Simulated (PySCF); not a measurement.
2-(furan-2-yl)-1,3-thiazole (C7H5NOS), SMILES c1coc(-c2nccs2)c1. Heavy atoms are numbered as in [cH:1]1[cH:2][o:3][c:4](-[c:5]2[n:6][cH:7][cH:8][s:9]2)[cH:10]1. Hydrogens are named by the atom that carries them.

Geometry optimised at B3LYP-D3(BJ)/def2-SVP. The values are those of a single conformer.

Method: r2SCAN/def2-SVP (PySCF).

ESP charges are fitted to the potential on shells at 1.4 to 2.0 van der Waals radii. Atomic charges (e), one atom of each kind:

```csv
atom,meta-Löwdin,IAO,ESP fit
C1 (CH),-0.16,-0.21,-0.27
C2 (CH),0.05,?,-0.01
O3,-0.24,-0.23,-0.14
C4,0.15,?,0.04
C5,0.01,-0.01,0.35
N6,-0.26,-0.28,-0.45
C7 (CH),-0.03,-0.06,0.08
C8 (CH),-0.26,?,-0.30
S9,0.23,?,-0.01
C10 (CH),-0.15,-0.19,-0.11
H on C1,0.12,0.16,0.18
H on C2,0.13,?,0.16
H on C7,0.12,?,0.12
H on C8,0.14,?,0.21
H on C10,0.13,0.17,0.14
```

**Question.** Fill in the missing entries. (An estimate is asked for; the answer gives what the named calculation found.)

**Answer.** 
- C2 (CH), IAO: 0.02
- C4, IAO: 0.15
- C8 (CH), IAO: -0.33
- S9, IAO: 0.30
- H on C2, IAO: 0.17
- H on C7, IAO: 0.16
- H on C8, IAO: 0.17

Computed Mayer and Wiberg (Löwdin basis) orders of the bonds:
| bond | Mayer | Wiberg |
|---|---|---|
| C1–C2 | 1.51 | 1.64 |
| C2–O3 | 1.12 | 1.30 |
| O3–C4 | 1.14 | 1.26 |
| C4–C5 | 1.07 | 1.18 |
| C5–N6 | 1.71 | 1.71 |
| N6–C7 | 1.33 | 1.43 |
| C7–C8 | 1.53 | 1.66 |
| C5–S9 | 1.10 | 1.26 |
| C8–S9 | 1.15 | 1.32 |
| C1–C10 | 1.22 | 1.31 |
| C4–C10 | 1.49 | 1.53 |
